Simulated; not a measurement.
All-electron atom: Pu III in [Rn] 5f5 7p1 (not the ground configuration). Method: scalar-relativistic Kohn-Sham, PBE, spin-unpolarised, spherical densities, point nucleus; computed with a radial shooting solver on a logarithmic mesh with Libxc functionals.

Radial electron density D(r) = 4 pi r^2 rho(r):

```
   r/bohr * D(r) (the largest magnitude, 186, reaches the edge; | marks zero)
0.0005347 |  *
0.0006275 |   *
0.0007364 |    *
0.0008641 |     *
 0.001014 |       *
  0.00119 |        *
 0.001408 |          *
 0.001652 |             *
 0.001939 |               *
 0.002275 |                  *
  0.00267 |                     *
 0.003133 |                         *
 0.003677 |                            *
 0.004314 |                                *
 0.005063 |                                   *
 0.005942 |                                     *
 0.007029 |                                       *
 0.008248 |                                       *
 0.009679 |                                       *
  0.01136 |                                     *
  0.01333 |                                    *
  0.01564 |                                  *
  0.01836 |                                   *
  0.02154 |                                     *
  0.02528 |                                         *
  0.02967 |                                               *
  0.03481 |                                                    *
  0.04118 |                                                      *
  0.04833 |                                                    *
  0.05671 |                                               *
  0.06655 |                                           *
   0.0781 |                                           *
  0.09165 |                                               *
   0.1076 |                                                    *
   0.1262 |                                                   *
   0.1481 |                                            *
   0.1738 |                                   *
   0.2056 |                                *
   0.2413 |                                   *
   0.2831 |                                      *
   0.3323 |                                  *
   0.3899 |                        *
   0.4576 |                *
    0.537 |            *
   0.6302 |           *
   0.7395 |          *
   0.8678 |        *
    1.018 |     *
    1.205 |    *
    1.414 |   *
    1.659 |  *
    1.947 | *
    2.285 |*
    2.681 *
    3.146 *
    3.692 *
    4.333 *
    5.085 *
    6.015 *
    7.058 *
    8.283 *
     9.72 *
    11.41 *
```

D(r) has 4 maxima, at r = 0.00818, 0.0409, 0.115, 0.283 bohr, and minima at 0.0167, 0.0727, 0.202 bohr, inside which lie 1.83, 10.85, 30.17 electrons.

The run behind this took 0.19 s (wall time) on one thread (processor not recorded).
